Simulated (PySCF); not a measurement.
Computed with TPSSh-D3(BJ)/def2-TZVP // r2SCAN-D4/def2-SVP (PySCF). Isolated molecules, 0 K electronic values unless said otherwise. One relaxed conformer stands for a flexible species; it need not be the lowest. 

Reference species: [Zr(Cl)3(OCH3)] (neutral, multiplicity 1).

```
Property              Result
-------------------  -------
HOMO–LUMO gap        6.09 eV
coordination number        4
```

Changed species: [Zr(OCH3)4] (4 of 4 Cl replaced by OCH3; the reference has 1 of 4 Cl replaced by OCH3).

Q: Predict the effect on the HOMO–LUMO gap and coordination number.

A: the HOMO–LUMO gap rises by 0.54 eV, to 6.63 eV; the coordination number is nearly the same.
